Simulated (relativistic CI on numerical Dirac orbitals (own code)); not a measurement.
# Inner-shell lines of Lv97+

Computed by Dirac-Coulomb-Breit CI, orbitals from a KLI potential per configuration, QED by a radiative potential, unscaled Slater integrals (own radial code, finite nucleus).

CI space (outside the closed core 1s2 2s2 3s2 3p6): 2p⁶3d, 2p⁵3d², 2p⁵3d4s, 2p⁵3d4d. Levels of other configurations are missing.

The table holds the strongest lines. The upper levels have an inner-shell vacancy. Auger decay, open to those above the ionisation limit, is not computed, and radiative decays to configurations outside the model are missing too. Absolute energies can be off by a few tenths of a per cent, so close lines can change order. LS names give the leading component, which can be well under half, for lower levels too. Brackets number the levels in order of energy.

| E (eV) | Upper | Lower | A (s⁻¹) | gA (s⁻¹) |
| --- | --- | --- | --- | --- |
| 22985.2 | 2p⁵3d² ⁴F°7/2 [11] | 2p⁶3d ²D5/2 [2] | 8.86e+14 | 7.09e+15 |
| 23625.8 | 2p⁵3d² ²F°7/2 [26] | 2p⁶3d ²D5/2 [2] | 2.55e+15 | 2.04e+16 |
| 23661.3 | 2p⁵3d² ²F°7/2 [28] | 2p⁶3d ²D5/2 [2] | 5.70e+15 | 4.56e+16 |
| 23665.1 | 2p⁵3d² ²D°3/2 [20] | 2p⁶3d ²D3/2 [1] | 1.47e+16 | 5.88e+16 |
| 23675.9 | 2p⁵3d² ²F°5/2 [21] | 2p⁶3d ²D3/2 [1] | 1.57e+16 | 9.44e+16 |
| 23676.0 | 2p⁵3d² ²P°1/2 [22] | 2p⁶3d ²D3/2 [1] | 1.66e+16 | 3.32e+16 |
| 23683.8 | 2p⁵3d² ²P°3/2 [29] | 2p⁶3d ²D5/2 [2] | 3.76e+15 | 1.50e+16 |
| 23687.4 | 2p⁵3d² ²D°5/2 [30] | 2p⁶3d ²D5/2 [2] | 1.95e+16 | 1.17e+17 |
| 23693.8 | 2p⁵3d² ²P°3/2 [31] | 2p⁶3d ²D5/2 [2] | 1.18e+16 | 4.72e+16 |
| 30580.4 | 2p⁵3d4d ²D°5/2 [93] | 2p⁶3d ²D5/2 [2] | 1.34e+15 | 8.02e+15 |
| 30585.7 | 2p⁵3d4d ⁴P°5/2 [66] | 2p⁶3d ²D3/2 [1] | 1.02e+15 | 6.11e+15 |
| 30586.2 | 2p⁵3d4d ²D°3/2 [67] | 2p⁶3d ²D3/2 [1] | 2.78e+15 | 1.11e+16 |
| 30595.5 | 2p⁵3d4d ²P°1/2 [71] | 2p⁶3d ²D3/2 [1] | 4.35e+15 | 8.70e+15 |
| 30599.0 | 2p⁵3d4d ²D°3/2 [72] | 2p⁶3d ²D3/2 [1] | 2.60e+15 | 1.04e+16 |
| 30601.5 | 2p⁵3d4d ²F°5/2 [73] | 2p⁶3d ²D3/2 [1] | 4.29e+15 | 2.57e+16 |
| 30601.7 | 2p⁵3d4d ²F°7/2 [98] | 2p⁶3d ²D5/2 [2] | 1.81e+15 | 1.45e+16 |
| 30604.8 | 2p⁵3d4d ²P°3/2 [100] | 2p⁶3d ²D5/2 [2] | 4.80e+15 | 1.92e+16 |
| 30608.2 | 2p⁵3d4d ²D°5/2 [102] | 2p⁶3d ²D5/2 [2] | 2.73e+15 | 1.64e+16 |
| 30624.5 | 2p⁵3d4d ²F°7/2 [104] | 2p⁶3d ²D5/2 [2] | 2.58e+15 | 2.07e+16 |
| 30647.4 | 2p⁵3d4d ²F°7/2 [106] | 2p⁶3d ²D5/2 [2] | 1.00e+15 | 8.01e+15 |
| 30654.9 | 2p⁵3d4d ²D°5/2 [107] | 2p⁶3d ²D5/2 [2] | 1.40e+15 | 8.41e+15 |
| 36286.7 | 2p⁵3d² ⁴G°5/2 [109] | 2p⁶3d ²D3/2 [1] | 2.92e+15 | 1.75e+16 |
| 36302.1 | 2p⁵3d² ⁴F°5/2 [113] | 2p⁶3d ²D5/2 [2] | 2.02e+15 | 1.21e+16 |
| 36314.6 | 2p⁵3d² ²D°3/2 [110] | 2p⁶3d ²D3/2 [1] | 1.76e+16 | 7.03e+16 |
| 36326.8 | 2p⁵3d² ²D°5/2 [117] | 2p⁶3d ²D5/2 [2] | 9.73e+15 | 5.84e+16 |
| 36337.3 | 2p⁵3d² ²F°7/2 [118] | 2p⁶3d ²D5/2 [2] | 1.12e+16 | 8.96e+16 |
| 36343.9 | 2p⁵3d² ²P°3/2 [119] | 2p⁶3d ²D5/2 [2] | 1.11e+16 | 4.43e+16 |
| 36345.9 | 2p⁵3d² ²P°1/2 [111] | 2p⁶3d ²D3/2 [1] | 8.78e+15 | 1.76e+16 |
| 43626.4 | 2p⁵3d4d ²D°3/2 [134] | 2p⁶3d ²D3/2 [1] | 1.76e+15 | 7.03e+15 |
| 43638.1 | 2p⁵3d4d ²P°1/2 [135] | 2p⁶3d ²D3/2 [1] | 3.52e+15 | 7.04e+15 |
| 43642.4 | 2p⁵3d4d ²F°5/2 [136] | 2p⁶3d ²D3/2 [1] | 4.09e+15 | 2.46e+16 |
| 43665.8 | 2p⁵3d4d ²D°5/2 [152] | 2p⁶3d ²D5/2 [2] | 3.96e+15 | 2.38e+16 |
| 43668.3 | 2p⁵3d4d ²D°3/2 [138] | 2p⁶3d ²D3/2 [1] | 2.89e+15 | 1.16e+16 |
| 43670.1 | 2p⁵3d4d ²F°7/2 [154] | 2p⁶3d ²D5/2 [2] | 4.44e+15 | 3.55e+16 |
| 43674.9 | 2p⁵3d4d ²P°3/2 [155] | 2p⁶3d ²D5/2 [2] | 4.13e+15 | 1.65e+16 |

The calculation behind this took 0.26 s of wall time on one thread (processor not recorded).
